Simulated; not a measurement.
Reaction (substitution at a C–C bond): `C#C[CH](O)[GeH3]` + HCl → `O[CH](Cl)[GeH3]` + `C#C`

Isolated molecules relaxed with PBE0-D4/def2-TZVP; ΔE leaves out vibrations. CCSD(T)/CBS is the MP2 limit (def2-TZVPP, def2-QZVPP) plus CCSD(T) − MP2 in def2-TZVPP, frozen cores. This one scheme is used for every species. Functionals use def2-TZVPP. B3LYP here is the variant with VWN-RPA as its local correlation; programs differ in this. For Ge outer-core shells are correlated without core-valence functions, which leaves a few kJ/mol of doubt a bond. Scalar relativity is left out up to krypton. Each species was taken in one conformer, which may not be the lowest.

`C#C[CH](O)[GeH3]`:

```xyz
11

C    -2.167   -0.006   -1.051
C    -1.060   -0.337   -0.716
C     0.288   -0.653   -0.295
O     1.256   -0.464   -1.315
Ge    0.755    0.420    1.326
H    -3.150    0.267   -1.352
H     0.348   -1.707   -0.015
H     1.088    0.388   -1.729
H     0.798    1.895    0.896
H    -0.295    0.220    2.430
H     2.140   -0.023    1.821
```

HCl:

```xyz
2

Cl   -0.572   -0.001   -0.286
H     0.572    0.001    0.286
```

`O[CH](Cl)[GeH3]`:

```xyz
9

O    -0.399   -1.159    1.124
C     0.376   -0.625    0.118
Cl    2.046   -0.206    0.705
Ge   -0.484    1.033   -0.542
H    -0.027   -2.003    1.404
H     0.562   -1.335   -0.692
H     0.379    1.594   -1.679
H    -0.568    2.020    0.625
H    -1.886    0.681   -1.064
```

`C#C`:

Cartesian coordinates in Å:
```
C 0.173 -0.540 -0.193
C -0.173 0.540 0.193
H 0.481 -1.500 -0.536
H -0.481 1.500 0.536
```

Problem. Is it downhill or uphill in electronic energy at CCSD(T)/CBS, and by how much? (Estimate.)

Solution. Computed: Uphill: ΔE = +26.4 kJ/mol.

Problem. What do these levels give: PBE-D4, B2PLYP, B3LYP, MP2/def2-TZVPP, SCS-MP2/def2-TZVPP, CCSD(T)/def2-TZVPP? (An estimate is asked.)

Solution. The calculation gave: PBE-D4 30.7, B2PLYP 27.8, B3LYP 27.1, MP2/def2-TZVPP 33.2, SCS-MP2/def2-TZVPP 30.2, CCSD(T)/def2-TZVPP 30.4 kJ/mol.

Largest T1 diagnostic among the species: 0.013.

In def2-TZVPP, CCSD(T) changes the Hartree–Fock value by +5.1 kJ/mol (the triples alone add −0.7 kJ/mol) and MP2 changes it by +7.9 kJ/mol.

Wall-clock times of runs on species here (2 to 11 atoms): PBE-D4/def2-TZVPP single point (4 runs), 0.25 to 2.7 s each on 2 to 4 threads; PBE0-D4/def2-TZVPP single point (4 runs), 0.2 to 3.4 s each on 2 to 4 threads; CCSD(T)/def2-QZVPP single point (2 runs), 0.95 to 10 s each on 2 threads; PBE0-D4/def2-TZVP relaxation (4 runs), 0.65 to 44 s each on 2 to 4 threads; MP2/def2-QZVPP single point (2 runs), 19 to 29 s each on 4 threads; CCSD(T)/def2-TZVPP single point (4 runs), 0.25 s to 4.1 min each on 2 to 4 threads. They ran on Arm Neoverse V1 or Arm Neoverse V2 (where recorded). Some hosts were shared, so the times are rough. The program was a development build.
